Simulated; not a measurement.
# Nudged elastic band run: ClF₂H₆NOSi

input.yaml

```yaml
crystal:
  periodic: [false, false, false]
  atoms:
    - { symbol: Si, position_ang: [-0.536646, 0.927343, -0.824552] }
    - { symbol: Cl, position_ang: [1.557073, 0.892823, -1.21794] }
    - { symbol: F, position_ang: [-1.609243, 0.389035, -1.918221] }
    - { symbol: F, position_ang: [-0.992984, 0.998918, 0.750877] }
    - { symbol: H, position_ang: [-0.670666, 2.374963, -1.114464] }
    - { symbol: H, position_ang: [0.278804, -1.134934, 0.437819] }
    - { symbol: "N", position_ang: [-0.308632, -1.038255, -0.410286] }
    - { symbol: H, position_ang: [1.872177, -0.06533, 1.660266] }
    - { symbol: O, position_ang: [1.082572, -0.520405, 1.985744] }
    - { symbol: H, position_ang: [-1.21664, -1.463401, -0.226174] }
    - { symbol: H, position_ang: [0.123417, -1.546237, -1.179567] }
    - { symbol: H, position_ang: [0.420771, 0.18558, 2.056497] }
basis:
  gaussian: { orbitals: "6-31G*" }
hamiltonian:
  xc: pbe0
neb:
  order_check: false
  images: 5
  f_tol: 0.03
  max_iterations: 60
  final_atoms:
    - { symbol: Si, position_ang: [-1.32059864, 0.72484385, -0.81655142] }
    - { symbol: Cl, position_ang: [2.84999917, 0.20567604, -0.44191736] }
    - { symbol: F, position_ang: [-2.3455491, 0.64365865, -2.03976466] }
    - { symbol: F, position_ang: [-2.2143278, 1.03549597, 0.47150176] }
    - { symbol: H, position_ang: [-0.33588861, 1.79421434, -1.03914709] }
    - { symbol: H, position_ang: [0.35368317, -0.68539311, 1.17025271] }
    - { symbol: "N", position_ang: [-0.49367242, -0.75919573, -0.5280531] }
    - { symbol: H, position_ang: [2.17468528, -0.10930162, 0.68500744] }
    - { symbol: O, position_ang: [1.10915856, -0.55599501, 1.79297525] }
    - { symbol: H, position_ang: [-1.02250799, -1.62423179, -0.57943109] }
    - { symbol: H, position_ang: [0.38528629, -0.85697744, -1.03389485] }
    - { symbol: H, position_ang: [0.8597351, 0.18730585, 2.35902142] }
  initial_path:
    images:
      - { positions_ang: [[-0.536646, 0.927343, -0.824552], [1.557073, 0.892823, -1.21794], [-1.609243, 0.389035, -1.918221], [-0.992984, 0.998918, 0.750877], [-0.670666, 2.374963, -1.114464], [0.278804, -1.134934, 0.437819], [-0.308632, -1.038255, -0.410286], [1.872177, -0.06533, 1.660266], [1.082572, -0.520405, 1.985744], [-1.21664, -1.463401, -0.226174], [0.123417, -1.546237, -1.179567], [0.420771, 0.18558, 2.056497]] }
      - { positions_ang: [[-0.61908923, 0.93151679, -0.88024193], [1.58843972, 0.9960161, -0.99250964], [-1.18685646, 0.4775834, -2.11002561], [-1.44922834, 0.87937895, 0.0933446], [-0.74625531, 2.31310272, -0.84351415], [0.33552087, -1.07136173, 0.59538342], [-0.40115716, -0.98749568, -0.2524055], [1.88279044, -0.03356121, 1.35157714], [1.23140875, -0.62495671, 1.85225565], [-1.29945546, -1.33443683, 0.02384576], [-0.05993625, -1.56427747, -0.99790388], [0.72382142, 0.01859168, 2.16019314]] }
      - { positions_ang: [[-0.70153246, 0.93569058, -0.93593187], [1.61980645, 1.0992092, -0.76707928], [-0.76446991, 0.56613179, -2.30183022], [-1.90547268, 0.7598399, -0.5641878], [-0.82184461, 2.25124244, -0.57256431], [0.39223775, -1.00778946, 0.75294784], [-0.49368233, -0.93673636, -0.094525], [1.89340388, -0.00179243, 1.04288828], [1.38024549, -0.72950842, 1.7187673], [-1.38227092, -1.20547266, 0.27386553], [-0.2432895, -1.58231795, -0.81624075], [1.02687184, -0.14839664, 2.26388928]] }
      - { positions_ang: [[-0.78397568, 0.93986437, -0.9916218], [1.65117317, 1.20240231, -0.54164893], [-0.34208337, 0.65468019, -2.49363483], [-2.36171702, 0.64030085, -1.2217202], [-0.89743392, 2.18938216, -0.30161446], [0.44895462, -0.94421718, 0.91051227], [-0.58620749, -0.88597704, 0.0633555], [1.90401732, 0.02997636, 0.73419943], [1.52908224, -0.83406014, 1.58527895], [-1.46508637, -1.07650849, 0.52388529], [-0.42664275, -1.60035842, -0.63457763], [1.32992225, -0.31538496, 2.36758541]] }
      - { positions_ang: [[-0.96285, 0.86819086, -0.93326501], [2.05078184, 0.87016022, -0.50840507], [-1.00990528, 0.65100634, -2.34234477], [-2.31258728, 0.77203256, -0.65731288], [-0.71025215, 2.05765955, -0.54745867], [0.41719747, -0.85794249, 0.99709241], [-0.55536247, -0.8437166, -0.1337807], [1.99423997, -0.01644964, 0.7178021], [1.38910768, -0.74137176, 1.65451105], [-1.31756024, -1.25908293, 0.15611316], [-0.15599974, -1.35256476, -0.76768337], [1.1731932, -0.14782136, 2.36473075]] }
      - { positions_ang: [[-1.14172432, 0.79651736, -0.87490822], [2.4503905, 0.53791813, -0.47516122], [-1.67772719, 0.6473325, -2.19105471], [-2.26345754, 0.90376426, -0.09290556], [-0.52307038, 1.92593695, -0.79330288], [0.38544032, -0.7716678, 1.08367256], [-0.52451745, -0.80145617, -0.3309169], [2.08446263, -0.06287563, 0.70140477], [1.24913312, -0.64868339, 1.72374315], [-1.17003412, -1.44165736, -0.21165897], [0.11464328, -1.1047711, -0.90078911], [1.01646415, 0.01974225, 2.36187608]] }
      - { positions_ang: [[-1.32059864, 0.72484385, -0.81655142], [2.84999917, 0.20567604, -0.44191736], [-2.3455491, 0.64365865, -2.03976466], [-2.2143278, 1.03549597, 0.47150176], [-0.33588861, 1.79421434, -1.03914709], [0.35368317, -0.68539311, 1.17025271], [-0.49367242, -0.75919573, -0.5280531], [2.17468528, -0.10930162, 0.68500744], [1.10915856, -0.55599501, 1.79297525], [-1.02250799, -1.62423179, -0.57943109], [0.38528629, -0.85697744, -1.03389485], [0.8597351, 0.18730585, 2.35902142]] }
```

Launched with:

```bash
$ dft run input.yaml --threads 2 --pin off --max-ram 3072MiB --backend cpu --events-out ev --progress --plain --runs-dir out
```

Output, in part (warnings, iteration lines, the closing report on the highest movable image, with atoms numbered from 0):

```
NEB end point (image 0): max|allowed force component| = 5.239e-3 eV/Å (the criterion of neb.relax_end_points is 1.000e-2)
NEB end point (image 6): max|allowed force component| = 1.355e-2 eV/Å (the criterion of neb.relax_end_points is 1.000e-2)
NEB iter   1: max|band force component| = 3.019e1 eV/Å  barrier→ = 7.1685 eV  barrier← = 6.5756 eV  Δτ_max = 0.2000 Å  (185 SCF iters)
NEB iter   2: max|band force component| = 1.154e1 eV/Å  barrier→ = 2.1382 eV  barrier← = 1.5453 eV  Δτ_max = 0.2000 Å  (141 SCF iters)
NEB iter   3: max|band force component| = 5.203e0 eV/Å  barrier→ = 1.0420 eV  barrier← = 0.4491 eV  Δτ_max = 0.2000 Å  (139 SCF iters)
NEB iter   4: max|band force component| = 1.814e0 eV/Å  barrier→ = 0.8687 eV  barrier← = 0.2758 eV  Δτ_max = 0.1929 Å  (139 SCF iters)
NEB iter   5: max|band force component| = 9.374e-1 eV/Å  barrier→ = 0.8542 eV  barrier← = 0.2613 eV  Δτ_max = 0.1995 Å  (141 SCF iters)
NEB iter   6: max|band force component| = 1.196e0 eV/Å  barrier→ = 0.8282 eV  barrier← = 0.2353 eV  Δτ_max = 0.1011 Å  (139 SCF iters)
NEB iter   7: max|band force component| = 4.108e-1 eV/Å  barrier→ = 0.8006 eV  barrier← = 0.2077 eV  CI = image 4  Δτ_max = 0.1433 Å  (142 SCF iters)
NEB iter   8: max|band force component| = 6.626e-1 eV/Å  barrier→ = 0.8383 eV  barrier← = 0.2454 eV  CI = image 4  Δτ_max = 0.0715 Å  (141 SCF iters)
NEB iter   9: max|band force component| = 2.402e-1 eV/Å  barrier→ = 0.8719 eV  barrier← = 0.2790 eV  CI = image 4  Δτ_max = 0.0735 Å  (143 SCF iters)
NEB iter  10: max|band force component| = 1.738e-1 eV/Å  barrier→ = 0.8924 eV  barrier← = 0.2994 eV  CI = image 4  Δτ_max = 0.1111 Å  (132 SCF iters)
NEB iter  11: max|band force component| = 3.454e-1 eV/Å  barrier→ = 0.8857 eV  barrier← = 0.2928 eV  CI = image 4  Δτ_max = 0.0570 Å  (144 SCF iters)
NEB iter  12: max|band force component| = 1.435e-1 eV/Å  barrier→ = 0.8786 eV  barrier← = 0.2856 eV  CI = image 4  Δτ_max = 0.1134 Å  (133 SCF iters)
NEB iter  13: max|band force component| = 4.090e-1 eV/Å  barrier→ = 0.8707 eV  barrier← = 0.2777 eV  CI = image 4  Δτ_max = 0.0562 Å  (142 SCF iters)
NEB iter  14: max|band force component| = 1.113e-1 eV/Å  barrier→ = 0.8620 eV  barrier← = 0.2691 eV  CI = image 4  Δτ_max = 0.1124 Å  (145 SCF iters)
NEB iter  15: max|band force component| = 1.309e-1 eV/Å  barrier→ = 0.8540 eV  barrier← = 0.2611 eV  CI = image 4  Δτ_max = 0.0560 Å  (142 SCF iters)
NEB iter  16: max|band force component| = 1.273e-1 eV/Å  barrier→ = 0.8487 eV  barrier← = 0.2557 eV  CI = image 4  Δτ_max = 0.0562 Å  (140 SCF iters)
NEB iter  17: max|band force component| = 8.363e-2 eV/Å  barrier→ = 0.8465 eV  barrier← = 0.2536 eV  CI = image 4  Δτ_max = 0.0564 Å  (142 SCF iters)
NEB iter  18: max|band force component| = 5.554e-2 eV/Å  barrier→ = 0.8462 eV  barrier← = 0.2533 eV  CI = image 4  Δτ_max = 0.0557 Å  (138 SCF iters)
NEB iter  19: max|band force component| = 5.051e-2 eV/Å  barrier→ = 0.8460 eV  barrier← = 0.2530 eV  CI = image 4  Δτ_max = 0.0467 Å  (131 SCF iters)
NEB iter  20: max|band force component| = 7.110e-2 eV/Å  barrier→ = 0.8458 eV  barrier← = 0.2529 eV  CI = image 4  Δτ_max = 0.0234 Å  (131 SCF iters)
NEB iter  21: max|band force component| = 5.796e-2 eV/Å  barrier→ = 0.8457 eV  barrier← = 0.2528 eV  CI = image 4  Δτ_max = 0.0234 Å  (123 SCF iters)
NEB iter  22: max|band force component| = 4.601e-2 eV/Å  barrier→ = 0.8457 eV  barrier← = 0.2528 eV  CI = image 4  Δτ_max = 0.0234 Å  (117 SCF iters)
NEB iter  23: max|band force component| = 2.807e-2 eV/Å  barrier→ = 0.8457 eV  barrier← = 0.2528 eV  CI = image 4  Δτ_max = 0.0000 Å  (245 SCF iters)
Total energy: -29455.33288375 eV, -1082.4635179360 hartree
Atom 0 at    -0.948348     0.749070    -0.812688 Å, force    -0.005514     0.003711    -0.000247 eV/Å
Atom 1 at     2.050187     0.575424    -0.818504 Å, force     0.000141     0.000141    -0.000648 eV/Å
Atom 2 at    -0.804682     0.793579    -2.393829 Å, force     0.001479    -0.002049     0.000552 eV/Å
Atom 3 at    -2.530491     0.763495    -0.522506 Å, force     0.003927     0.000419     0.000493 eV/Å
Atom 4 at    -0.402811     1.898785    -0.090722 Å, force    -0.001146     0.000125    -0.000450 eV/Å
Atom 5 at     0.323697    -0.717660     0.985328 Å, force    -0.003901     0.000035    -0.003208 eV/Å
Atom 6 at    -0.536880    -0.853800    -0.148249 Å, force     0.002075    -0.000517     0.002963 eV/Å
Atom 7 at     1.792625    -0.065526     0.743900 Å, force    -0.000549    -0.001427     0.001752 eV/Å
Atom 8 at     1.249395    -0.536417     1.588820 Å, force     0.003636    -0.000417     0.000218 eV/Å
Atom 9 at    -1.372360    -1.417568     0.004991 Å, force     0.000179    -0.000989    -0.000600 eV/Å
Atom 10 at     0.093850    -1.353034    -0.777508 Å, force     0.000203     0.000482    -0.000649 eV/Å
Atom 11 at     1.085821     0.163751     2.240967 Å, force    -0.000531     0.000487    -0.000177 eV/Å
Dipole moment:    -0.661258    -0.472168     0.924034 e Å
```

It converged. A vibrational analysis at the climbing image gives one clearly imaginary mode, 505i cm⁻¹: a first-order saddle point. The orbitals stay closed-shell, which can raise the energy where a bond breaks towards radicals; this wasn't checked here.

Final band (atoms are numbered from 1 in the order of the input):

```
image  path coordinate (Å)  energy (eV)  Si1–Cl2 (Å)  H6–N7 (Å)  H8–O9 (Å)
    0                 0.00         0.00         2.13       1.04       0.97
    1                 1.36         0.16         2.19       1.04       0.97
    2                 2.71         0.23         2.27       1.05       0.98
    3                 4.07         0.26         2.27       1.04       0.97
    4                 5.42         0.85         3.00       1.43       1.11
    5                 6.85         0.60         3.92       1.89       1.60
    6                 8.27         0.59         4.22       1.90       1.60
```

Run time: 5.1 min on 2 threads of AMD EPYC 7R13 Processor (Zen 3) (shared host), peak memory 0.28 GiB.
